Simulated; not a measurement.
System: C₂H₂Cl₂, charge 0, singlet. C2H2Cl2 (SMILES Cl/C=C\Cl).
B3LYP-D3(BJ)/def2-TZVP minimum from the program:
```
C
C 1 1.3247
H 1 1.0801 2 120.58
H 2 1.0801 1 120.58 3 0.00
Cl 2 1.7206 4 114.38 1 180.00
Cl 1 1.7206 3 114.38 2 180.00
```
Charge 0, spin multiplicity 1.

Total energies in cc-pV(D+d)Z, 24 correlated electrons, 12 frozen orbitals. Open shells are spin-unrestricted; no spin-orbit coupling. Cores are frozen in correlated methods. No relativity.

```
method    program  energy (Eh)  minus CCSDT(Q) (mEh)
--------  -------  -----------  --------------------
HF        unnamed   -995.88384                604.57
MP2       unnamed   -996.42586                 62.55
CCSD      unnamed   -996.46680                 21.61
CCSD(T)   unnamed   -996.48599                  2.42
CCSDT(Q)  unnamed   -996.48841                  0.00
```

Rough core times of the program's runs on a shared machine: CCSD(T) under 20 s, CCSDT(Q) 3 min.
